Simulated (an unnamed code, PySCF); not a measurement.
Breaking the O4–H5 bond in GaH5O2 (SMILES O.[OH][GaH2]) (multiplicity 1 held, fragments rigid). Energies count from the point at 0.961 Å.
Geometry at that point (charge 0, multiplicity 1):
```json
[
 {"atom": "Ga", "x (Å)": "0.4684", "y (Å)": "-0.2602", "z (Å)": "-0.1640"},
 {"atom": "H", "x (Å)": "0.8584", "y (Å)": "-1.5572", "z (Å)": "0.6207"},
 {"atom": "H", "x (Å)": "1.4224", "y (Å)": "0.7688", "z (Å)": "-0.8582"},
 {"atom": "O", "x (Å)": "-1.2645", "y (Å)": "-0.2066", "z (Å)": "-0.8197"},
 {"atom": "H", "x (Å)": "-1.7315", "y (Å)": "-1.0457", "z (Å)": "-0.7851"},
 {"atom": "O", "x (Å)": "-0.4406", "y (Å)": "1.0721", "z (Å)": "1.3246"},
 {"atom": "H", "x (Å)": "-1.2664", "y (Å)": "0.9820", "z (Å)": "0.8045"},
 {"atom": "H", "x (Å)": "-0.1617", "y (Å)": "1.9942", "z (Å)": "1.2641"}
]
```

R- and RO- levels are restricted; in cc, def2 and unpolarised 6-31G sets they are followed outwards from rest. Unrestricted levels (U-) break spin symmetry where that is lower. Active spaces are followed from a long bond inwards. Levels need not reach the same state.

Frozen-core correlation. Filled d and f shells under p-block atoms count as core. Rows in 3-21G carry no dispersion term and start afresh at each structure; the Pople sets are all-electron and without relativity.

Run with the unnamed code (Gaussian orbitals); PySCF for 3-21G rows.

| level | energy at R = 3.075 Å (kJ/mol) |
|---|---|
| R-HF/3-21G | 892.6 |
| U-HF/cc-pVTZ | 358.9 |
| R-PBE/cc-pVTZ | ? |
| U-PBE/cc-pVTZ | 488.5 |
| R-r2SCAN/cc-pVTZ | ? |
| U-wB97X-V/cc-pVTZ | 498.0 |
| FIC-NEVPT4(SD) on CASSCF(4,3)/cc-pVTZ | 505.8 |
| FIC-MRCISD on CASSCF(4,3)/cc-pVTZ | 489.4 |
| FIC-MRCISD+Q on CASSCF(4,3)/cc-pVTZ | 500.1 |

**Question.** What belongs in the gaps?

**Answer.** 
- R-PBE/cc-pVTZ, energy at R = 3.075 Å (kJ/mol): 615.7
- R-r2SCAN/cc-pVTZ, energy at R = 3.075 Å (kJ/mol): 665.0

Doubts at one or more of the structures used: a restricted determinant that unrestricted orbitals would lower (R-HF/3-21G, R-PBE/cc-pVTZ, R-r2SCAN/cc-pVTZ); a spin-contaminated determinant (U-HF/cc-pVTZ, U-PBE/cc-pVTZ, U-wB97X-V/cc-pVTZ); active orbitals that take no part (FIC-NEVPT4(SD) on CASSCF(4,3)/cc-pVTZ, FIC-MRCISD on CASSCF(4,3)/cc-pVTZ, FIC-MRCISD+Q on CASSCF(4,3)/cc-pVTZ).

The unnamed code is an electronic-structure program.
